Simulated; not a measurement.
Results of a calculation; reference values are marked as such.
At II, 84 electrons, occupied as [Hg] 6p4 (the NIST ground configuration).

Code: a radial shooting solver on a logarithmic mesh with Libxc functionals. Model: scalar-relativistic Kohn-Sham, LDA (Slater exchange, Perdew-Wang correlation), spin-polarised, spherical densities, point nucleus; open shells are filled with parallel spins first (spin-orbit coupling, left out, can overturn this in heavy ions); hard spherical wall at 3.5 bohr.

Energy parts (eV):
part                       energy
total                  -621907.76
kinetic                 710964.08
electron-nucleus      -1559194.57
Hartree                 237193.49
exchange-correlation    -10870.75

Orbitals (lengths in bohr, moments of r in powers of bohr):
| orbital | occ. | eigenvalue (eV) | <r^2> |
|---|---|---|---|
| 1s up | 1 | -95870.48 | 0.0003251 |
| 1s down | 1 | -95870.42 | 0.0003251 |
| 2s up | 1 | -17381.38 | 0.004911 |
| 2s down | 1 | -17381.35 | 0.004911 |
| 2p up | 3 | -14783.67 | 0.004239 |
| 2p down | 3 | -14783.62 | 0.004239 |
| 3s up | 1 | -4240.446 | 0.03153 |
| 3s down | 1 | -4240.404 | 0.03153 |
| 3p up | 3 | -3503.831 | 0.03297 |
| 3p down | 3 | -3503.785 | 0.03297 |
| 3d up | 5 | -2787.044 | 0.02733 |
| 3d down | 5 | -2787.002 | 0.02733 |
| 4s up | 1 | -997.9771 | 0.1490 |
| 4s down | 1 | -997.9106 | 0.1490 |
| 4p up | 3 | -756.7905 | 0.1716 |
| 4p down | 3 | -756.7186 | 0.1716 |
| 4d up | 5 | -488.5811 | 0.1907 |
| 4d down | 5 | -488.5021 | 0.1906 |
| 4f up | 7 | -194.9370 | 0.2074 |
| 4f down | 7 | -194.8512 | 0.2074 |
| 5s up | 1 | -187.2426 | 0.6963 |
| 5s down | 1 | -187.0623 | 0.6960 |
| 5p up | 3 | -117.5811 | 0.9062 |
| 5p down | 3 | -117.3783 | 0.9044 |
| 5d up | 5 | -40.9128 | 1.473 |
| 5d down | 5 | -40.5166 | 1.456 |
| 5f up | 0 | 16.3861 | 3.889 |
| 5f down | 0 | 17.5625 | 3.845 |
| 6s up | 1 | -21.3914 | 3.575 |
| 6s down | 1 | -20.1472 | 3.553 |
| 6p up | 3 | -5.3894 | 4.366 |
| 6p down | 1 | -4.0063 | 4.358 |
| 6d up | 0 | 16.9426 | 5.114 |
| 6d down | 0 | 18.2568 | 5.130 |
| 7s up | 0 | 33.7995 | 5.285 |
| 7s down | 0 | 34.7788 | 5.303 |

The highest occupied level is 6p down at -4.006 eV. Spin moment in Bohr magnetons: 2. Summed over all electrons, <r^2> = 52.76 bohr^2, which gives a Langevin (diamagnetic) susceptibility term of -41.8 x 10^-6 cm^3/mol.

Timing: the calculation behind this took 0.38 s (wall time) on one thread (processor not recorded).
